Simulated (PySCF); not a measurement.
Numbering as in the mapped SMILES `[NH3+:1][AlH2-:2][CH:3]1[CH2:4][CH2:5]1`; H(Xn) means a hydrogen on atom n. Ha(C4), Ha(C5) are cis to Al2 on the ring; Hb(C4), Hb(C5) are trans to Al2 on the ring.

Geometry: PBE0-D3(BJ)/def2-SVP; GIAO absolute shieldings from PySCF 2.14, gas phase, non-relativistic, averaged over equivalent atoms.

At HF/pcSseg-1 (142 basis functions, 8.4 s wall time on 1 thread of an Arm Neoverse N1, shared host):
```tsv
atoms	σ (ppm)
N1	239.9
Al2	454.9
C4/C5	193.3
C3	206.0
H(Al2)	28.14
H(N1)	29.52
Hb(C4)/Hb(C5)	31.35
Ha(C4)/Ha(C5)	31.78
H(C3)	33.25
```

**Question.** Predict the values at PBE0/cc-pVTZ on the same geometry.

**Answer.** 
| atoms | σ at PBE0/cc-pVTZ | change |
| --- | --- | --- |
| N1 | 237.5 | -2.4 |
| Al2 | 410.8 | -44.1 |
| C4/C5 | 185.8 | -7.5 |
| C3 | 196.1 | -9.9 |
| H(Al2) | 27.38 | -0.76 |
| H(N1) | 29.45 | -0.07 |
| Hb(C4)/Hb(C5) | 30.81 | -0.54 |
| Ha(C4)/Ha(C5) | 31.22 | -0.56 |
| H(C3) | 32.40 | -0.85 |

The largest change is at Al2 (aluminium bonded to C, N, 2 H). Cost: 294 basis functions, 44 s wall time on 1 thread of an Arm Neoverse V1, shared host.
